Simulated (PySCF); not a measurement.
C₂H₃S, doublet, at a GFN2-xTB geometry; DF-SCAN/cc-pVTZ run with PySCF.

Here is a job for PySCF.
```python
from pyscf import gto, scf, dft

mol = gto.M(
    atom='''
C     0.052941   -0.723578   -0.775682
S    -0.048996   -0.074574    0.808611
C    -0.035316    0.729533   -0.834819
H     0.835951   -1.371669   -1.116288
H     0.827210    1.351631   -1.060041
H    -0.984976    1.177494   -1.098431
''',
    basis='cc-pvtz',
    charge=0,
    spin=1,
    verbose=4,
)

mf = dft.UKS(mol)
mf.xc = 'scan'
mf.grids.atom_grid = (30, 110)
mf = mf.density_fit(auxbasis='def2-universal-jkfit')
mf.kernel()
mf.analyze()
```

Question: Write the output that PySCF gives for this input, abridged.

Answer: 
```
PySCF version 2.14.0

[INPUT] verbose = 4
[INPUT] num. atoms = 6
[INPUT] num. electrons = 31
[INPUT] charge = 0
[INPUT] spin (= nelec alpha-beta = 2S) = 1
[INPUT] symmetry False subgroup None
[INPUT] Mole.unit = angstrom
[INPUT] Symbol           X                Y                Z      unit          X                Y                Z       unit  Magmom
[...]
nuclear repulsion = 94.4035134699296
number of shells = 45
number of NR pGTOs = 191
number of NR cGTOs = 136
basis = cc-pvtz
ecp = {}

******** <class 'pyscf.df.df_jk.DFUKS'> ********
method = DFUKS
initial guess = minao
damping factor = 0
level_shift factor = 0
DIIS = <class 'pyscf.scf.diis.CDIIS'>
diis_start_cycle = 1
diis_space = 8
diis_damp = 0
SCF conv_tol = 1e-09
SCF conv_tol_grad = None
SCF max_cycles = 50
direct_scf = False
number electrons alpha = 16  beta = 15
XC library pyscf.dft.libxc version 7.1.2
    S. Lehtola, C. Steigemann, M. J. T. Oliveira, and M. A. L. Marques,  SoftwareX 7, 1–5 (2018)
XC functionals = scan
    J. Sun, A. Ruzsinszky, and J. P. Perdew,  Phys. Rev. Lett. 115, 036402 (2015)
    J. Sun, A. Ruzsinszky, and J. P. Perdew,  Phys. Rev. Lett. 115, 036402 (2015)
radial grids:
    Treutler-Ahlrichs [JCP 102, 346 (1995); DOI:10.1063/1.469408] (M4) radial grids

becke partition: Becke, JCP 88, 2547 (1988); DOI:10.1063/1.454033
pruning grids: <function nwchem_prune>
grids dens level: 3
symmetrized grids: False
atomic radii adjust function: <function treutler_atomic_radii_adjust>
User specified grid scheme (30, 110)
small_rho_cutoff = 0
Set gradient conv threshold to 3.16228e-05
tot grids = 14736
init E= -476.430457046119

cycle= 1 E= -476.112097149182  delta_E= 0.318  |g|= 0.214  |ddm|= 1.35
cycle= 2 E= -476.05591066784  delta_E= 0.0562  |g|= 0.383  |ddm|= 0.403
cycle= 3 E= -476.137753961839  delta_E= -0.0818  |g|= 0.063  |ddm|= 0.287
cycle= 4 E= -476.140049012904  delta_E= -0.0023  |g|= 0.0351  |ddm|= 0.0868
cycle= 5 E= -476.140811838885  delta_E= -0.000763  |g|= 0.00761  |ddm|= 0.0287
cycle= 6 E= -476.140854171248  delta_E= -4.23e-05  |g|= 0.00284  |ddm|= 0.00892
cycle= 7 E= -476.140860325759  delta_E= -6.15e-06  |g|= 0.00116  |ddm|= 0.00384
cycle= 8 E= -476.140861038288  delta_E= -7.13e-07  |g|= 0.000974  |ddm|= 0.00158
cycle= 9 E= -476.140861642692  delta_E= -6.04e-07  |g|= 0.000229  |ddm|= 0.000857
cycle= 10 E= -476.140861693814  delta_E= -5.11e-08  |g|= 9.33e-05  |ddm|= 0.000324
cycle= 11 E= -476.140861705074  delta_E= -1.13e-08  |g|= 3.83e-05  |ddm|= 0.000176
[...]
converged SCF energy = -476.14086170706  <S^2> = 0.75798749  2S+1 = 2.0079716
Total Energy =                        -476.140861707060481
[...]
spin_pop of  2 C 4f+0     -0.00000
spin_pop of  2 C 4f+1      0.00000
spin_pop of  2 C 4f+2     -0.00003
spin_pop of  2 C 4f+3      0.00000
spin_pop of  3 H 1s       -0.00593
spin_pop of  3 H 2s        0.00028
spin_pop of  3 H 3s        0.00013
spin_pop of  3 H 2px      -0.00000
spin_pop of  3 H 2py       0.00031
spin_pop of  3 H 2pz      -0.00003
spin_pop of  3 H 3px       0.00000
spin_pop of  3 H 3py      -0.00001
spin_pop of  3 H 3pz       0.00000
spin_pop of  3 H 3dxy     -0.00000
spin_pop of  3 H 3dyz      0.00000
spin_pop of  3 H 3dz^2     0.00002
spin_pop of  3 H 3dxz      0.00001
spin_pop of  3 H 3dx2-y2    0.00001
spin_pop of  4 H 1s        0.01094
spin_pop of  4 H 2s        0.00012
spin_pop of  4 H 3s       -0.00000
spin_pop of  4 H 2px      -0.00000
spin_pop of  4 H 2py       0.00003
spin_pop of  4 H 2pz       0.00027
spin_pop of  4 H 3px       0.00000
spin_pop of  4 H 3py      -0.00000
spin_pop of  4 H 3pz       0.00000
spin_pop of  4 H 3dxy     -0.00000
spin_pop of  4 H 3dyz      0.00000
spin_pop of  4 H 3dz^2     0.00001
spin_pop of  4 H 3dxz      0.00000
spin_pop of  4 H 3dx2-y2    0.00000
spin_pop of  5 H 1s        0.01095
spin_pop of  5 H 2s        0.00011
spin_pop of  5 H 3s        0.00000
spin_pop of  5 H 2px       0.00001
spin_pop of  5 H 2py       0.00004
spin_pop of  5 H 2pz       0.00004
spin_pop of  5 H 3px       0.00000
spin_pop of  5 H 3py       0.00002
spin_pop of  5 H 3pz      -0.00000
spin_pop of  5 H 3dxy     -0.00000
spin_pop of  5 H 3dyz      0.00000
spin_pop of  5 H 3dz^2     0.00000
spin_pop of  5 H 3dxz     -0.00000
spin_pop of  5 H 3dx2-y2    0.00001
 ** Mulliken Spin Density (per atom)  **
spin density of  0 C =      0.79569
spin density of  1 S =      0.22973
spin density of  2 C =     -0.04276
spin density of  3 H =     -0.00521
spin density of  4 H =      0.01136
spin density of  5 H =      0.01119
 ** Mulliken pop alpha/beta on meta-lowdin orthogonal AOs **
 ** Mulliken pop       alpha | beta **
In total            16.00000 | 15.00000
 ** Mulliken atomic charges   ( Nelec_alpha | Nelec_beta ) **
charge of  0C =     -0.25917  (     3.52743      2.73174 )
charge of  1S =      0.08373  (     8.07300      7.84327 )
charge of  2C =     -0.22252  (     3.08988      3.13264 )
charge of  3H =      0.13840  (     0.42819      0.43341 )
charge of  4H =      0.12452  (     0.44342      0.43206 )
charge of  5H =      0.13505  (     0.43807      0.42688 )
Dipole moment(X, Y, Z, Debye):  0.60556,  0.64828, -1.10978
```
